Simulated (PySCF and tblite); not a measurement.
C₈H₁₀O, numbered as in [CH3:1][CH2:2][O:3][c:4]1[cH:5][cH:6][cH:7][cH:8][cH:9]1.

The ensemble was built from 90 distance-geometry starts (ETKDG and KDG, MMFF94s, GFN2-xTB) and rests on PBE0-D3(BJ)/def2-SVP geometries. Weights use PBE0-D3(BJ)/def2-SVPD (IEF-PCM, chloroform) energies plus GFN2-xTB zero-point and thermal terms (modes under about 100 cm⁻¹ blended into free rotors). Symmetry numbers and mirror images are counted. Conformers within 3 kcal/mol (GFN2-xTB free energy) were kept, 8 at most. GIAO shieldings: PBE0/pcSseg-1 (IEF-PCM, chloroform). Shifts are against TMS (¹H), TMS (¹³C) at the same level. Codes: tblite and PySCF.

Torsions listed: C1–C2–O3–C4, C2–O3–C4–C5. Of a mirror pair one member is shown.

```json
{"conformer": "1", "shape": "180°, 0°", "weight %": "82.0", "dipole D": "1.74"}
{"conformer": "2", "shape": "78°, -176°", "weight %": "18.0", "dipole D": "1.85"}
```

How do the computed shifts compare with measured ones?


```csv
nucleus,signal,leading conformer,average,measured,medium
¹H,H1,1.50,1.46,1.38,not stated per compound (mostly CDCl3 or CCl4)
¹H,H2,3.75,3.83,3.98,not stated per compound (mostly CDCl3 or CCl4)
¹³C,C1,17.1,16.5,14.9,not stated per compound (mostly CDCl3 or CCl4)
¹³C,C2,63.7,63.5,63.2,not stated per compound (mostly CDCl3 or CCl4)
```

Measured values: Pretsch, Buehlmann, Badertscher, Structure Determination of Organic Compounds, 4th ed. (2009). Mean difference for ¹H: -0.03 ppm, scatter 0.11 ppm. Mean difference for ¹³C: 0.95 ppm, scatter 0.65 ppm. The computed shifts are unscaled and lack vibrational corrections.

Cost: the run behind this (19 atoms in its input) took 4 min of wall time on one thread of Arm Neoverse V2. The host was shared with other jobs, which can slow a run.
